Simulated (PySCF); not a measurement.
Worked example for alpha-methylstyrene: deprotonation at atom C3

Structure: `C=C(C)c1ccccc1` (C9H10). Non-hydrogen atoms are numbered in `[CH2:1]=[C:2]([CH3:3])[c:4]1[cH:5][cH:6][cH:7][cH:8][cH:9]1`. These are map numbers, not IUPAC locants.

These are calculated values, ωB97X-D3(BJ)/ma-def2-SVP in PySCF (grid level 2) at geometries from PBE0-D3(BJ)/ma-def2-SVP. The prefix ma- adds one diffuse s and one diffuse p function on all atoms but H. Thermal corrections: GFN2-xTB frequencies, unscaled, ideal gas at 298.15 K and 1 bar, quasi-RRHO entropy. These were taken at the GFN2-xTB minima.

Step: `C=C(C)c1ccccc1` → `C=C([CH2-])c1ccccc1` + H⁺.

| species | charge | multiplicity | E / Eh |
| --- | --- | --- | --- |
| `C=C(C)c1ccccc1` | 0 | 1 | -348.901038 |
| `C=C([CH2-])c1ccccc1` | -1 | 1 | -348.271486 |

Thermal terms, products less reactant: Δ(H − E) = -38.85 kJ/mol, Δ(G − E) = -68.98 kJ/mol (the bare proton has no electronic energy, H = 5/2 RT). 1 Eh = 2625.50 kJ/mol.

Q: What are ΔE, ΔH and ΔG of this step?

A: ΔE = 0.629552 Eh = 1652.89 kJ/mol; ΔH = 1614.0 kJ/mol; ΔG = 1583.9 kJ/mol, all in the gas phase at 298.15 K and 1 bar. The digits show the arithmetic; the method itself can be off by 10 kJ/mol or more.

Known limits: ma-def2-SVP is a small basis, whose errors can reach tens of kJ/mol.

Run times: 3 timed runs behind this (inputs of 18 to 19 atoms) needed 19 s to 18 min of wall time each, on one thread of AMD EPYC 7R43. The hosts were shared with other jobs.
